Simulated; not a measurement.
Species: the bismuth ion Bi+. Configuration: [Hg] 6p1.75 7p0.25 (fractional occupations, a model configuration).

Method: scalar-relativistic Kohn-Sham, PBE, spin-polarised, spherical densities, finite nucleus; open shells are filled with parallel spins first (spin-orbit coupling, left out, can overturn this in heavy ions); Fermi nuclear charge, rms radius 5.5211 fm; computed with a radial shooting solver on a logarithmic mesh with Libxc functionals.

Energy parts (eV):
total: -585695.78
kinetic: 663817.48
electron-nucleus: -1462843.96
Hartree: 224057.93
exchange-correlation: -10727.22

Orbitals (lengths in bohr, moments of r in powers of bohr; <r^-3> diverges for s and p1/2):
orbital  occ.  eigenvalue (eV)  <r^-3>       <r^4>   <1/r>
1s up       1        -90626.58       -   3.330e-07   103.2
1s down     1        -90626.55       -   3.330e-07   103.2
2s up       1        -16292.29       -  0.00004781   24.25
2s down     1        -16292.28       -  0.00004781   24.25
2p up       3        -13944.16   31030  0.00003998   21.22
2p down     3        -13944.15   31030  0.00003998   21.22
3s up       1        -3939.965       -    0.001711   8.988
3s down     1        -3939.951       -    0.001711   8.988
3p up       3        -3268.699    7232    0.001919   8.110
3p down     3        -3268.683    7232    0.001919   8.110
3d up       5        -2592.906   871.3    0.001474   7.603
3d down     5        -2592.891   871.3    0.001474   7.603
4s up       1        -911.4630       -     0.03703   3.877
4s down     1        -911.4386       -     0.03703   3.877
4p up       3        -691.4083    1790     0.04985   3.480
4p down     3        -691.3820    1790     0.04985   3.480
4d up       5        -439.3993   191.4     0.06648   3.131
4d down     5        -439.3693   191.4     0.06647   3.131
4f up       7        -161.9246   39.36      0.1040   2.745
4f down     7        -161.8900   39.36      0.1040   2.745
5s up       1        -166.9670       -      0.8578   1.644
5s down     1        -166.8953       -      0.8571   1.644
5p up       3        -105.1842   342.5       1.520   1.409
5p down     3        -105.1103   342.7       1.512   1.410
5d up       5         -36.4408   24.19       5.235   1.063
5d down     5         -36.1968   24.47       5.021   1.069
6s up       1         -23.6303       -       38.23  0.6033
6s down     1         -22.4712       -       37.29  0.6107
6p up    1.75         -12.8848   32.62       114.6  0.4573
6p down     0         -11.5232   33.08       116.4  0.4579
6d up       0          -4.1259  0.9464        1584  0.2420
7s up       0          -5.6466       -        1634  0.2303
7p up    0.25          -3.6764   4.771        5042  0.1728

The highest occupied level is 7p up at -3.676 eV. The configuration is held as typed, so some empty levels lie below it. The spin density at the nucleus is -12.46 e/bohr^3 (1s -0.60, 2s 0.23, 3s 0.21, 4s 0.07, 5s 0.57, 6s -12.94). The electron density at the nucleus is 3.213e+06 e/bohr^3 (large components only). The density falls to 0.001 e/bohr^3 at r = 4.26 bohr. Spin moment in Bohr magnetons: 2.

Run time: the calculation behind this needed 0.33 s of wall time on one thread of Arm Neoverse V2. The host was shared, so the time is rough.
